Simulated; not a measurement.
Species: Ho III. Configuration: [Kr] 4d10 4f12 5s1 5p6 (not the ground configuration).

Method: Dirac Kohn-Sham, PBE, spin-unpolarised, spherical densities, point nucleus; open shells fill j = l - 1/2 first; computed with a radial shooting solver on a logarithmic mesh with Libxc functionals.

Energy parts (Ry):
part                       energy
total                 -25252.1139
kinetic                27788.8504
electron-nucleus      -62320.8972
Hartree                 9823.1799
exchange-correlation    -543.2470

Orbitals (lengths in bohr, moments of r in powers of bohr; r(90%) holds 90 % of the orbital's charge):
orbital  occ.  eigenvalue (Ry)      <r^2>       <r^4>  r(90%)  small-component weight
1s1/2       2        -4075.513  0.0005880   9.251e-07  0.0376                6.28e-02
2s1/2       2        -682.0352   0.009108   0.0001440   0.136                1.40e-02
2p1/2       2        -649.1419   0.006581  0.00008840   0.120                1.40e-02
2p3/2       4        -586.1473   0.007803   0.0001195   0.130                1.29e-02
3s1/2       2        -152.9318    0.06026    0.005493   0.337                4.49e-03
3p1/2       2        -138.5528    0.05586    0.004946   0.329                4.43e-03
3p3/2       4        -125.3923    0.06276    0.006192   0.348                4.11e-03
3d3/2       4        -100.7688    0.04959    0.004383   0.320                3.99e-03
3d5/2       6        -97.89285    0.05150    0.004697   0.326                3.90e-03
4s1/2       2        -30.88707     0.3048      0.1354   0.747                1.43e-03
4p1/2       2        -25.18285     0.3192      0.1529   0.771                1.35e-03
4p3/2       4        -22.24430     0.3578      0.1923   0.816                1.23e-03
4d3/2       4        -12.86536     0.4076      0.2727   0.892                1.05e-03
4d5/2       6        -12.33412     0.4231      0.2940   0.908                1.02e-03
4f5/2       6         -1.19402      1.035       3.666    1.54                5.83e-04
4f7/2       6         -1.12533      1.097       4.241    1.58                5.67e-04
5s1/2       1         -4.73802      1.851       5.119    1.85                2.87e-04
5p1/2       2         -3.21201      2.372       8.797    2.12                2.24e-04
5p3/2       4         -2.84589      2.728       11.67    2.28                1.96e-04
5d3/2       0         -1.02576      6.882       84.40    3.77                7.76e-05
5d5/2       0         -1.00059      7.201       92.01    3.85                7.38e-05
6s1/2       0         -1.09038      12.51       227.2    4.79                4.62e-05
6p1/2       0         -0.79366      17.78       462.9    5.73                3.38e-05
6p3/2       0         -0.74748      19.66       563.3    6.02                3.15e-05

The highest occupied level is 4f7/2 at -15.311 eV. Summed over all electrons, <r^2> = 38.20 bohr^2, which gives a Langevin (diamagnetic) susceptibility term of -30.3 x 10^-6 cm^3/mol. The density falls to 0.001 e/bohr^3 at r = 3.44 bohr.

Cost: the run behind this took 0.23 s (wall time) on one thread (processor not recorded).
